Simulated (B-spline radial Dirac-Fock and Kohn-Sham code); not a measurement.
## The N7-O45O45 Auger spectrum of At⁶⁺

System: At⁶⁺, 1s2 2s2 2p6 3s2 3p6 3d10 4s2 4p6 4d10 4f14 5s2 5p6 5d10 6s1.

Model: multi-electron Dirac-Fock with separately optimised hole states, Breit and Lamb-shift corrections added in first order. Program: a radial atomic solver. The two-hole levels come from diagonalising the Coulomb interaction among the jj configurations; intensities are independent-particle Coulomb rates. Kinetic energies are from the vacuum level. No correlation. Open outer shells are spectators and are not coupled to the holes.

```csv
kinetic energy (eV),J,leading jj holes (weight),leading LS term (weight),intensity (%)
18.38,0,O4O4 (0.90),¹S0 (0.72),7.0
23.14,2,O4O4 (0.93),¹D2 (0.44),2.1
25.48,4,O4O5 (0.96),¹G4 (0.93),22.9
25.96,1,O4O5 (1.00),³P1 (1.00),7.7
26.81,2,O4O5 (0.92),³P2 (0.51),9.4
27.71,0,O5O5 (0.90),³P0 (0.72),9.6
28.34,3,O4O5 (1.00),³F3 (1.00),6.1
30.56,2,O5O5 (0.98),¹D2 (0.50),20.8
32.17,4,O5O5 (0.96),³F4 (0.93),14.3
```

The strongest line, by its leading LS label ¹G4, lies at 25.48 eV. The mean weight of the leading component is 0.95 in jj and 0.75 in LS coupling, so jj labels describe these levels better.

Run: 58 s of CPU time on 1 thread of Neoverse-V1 (shared host), peak memory 0.58 GiB.

Values without a named source are computed, but for edge energies of neutral atoms, which are taken from tables.
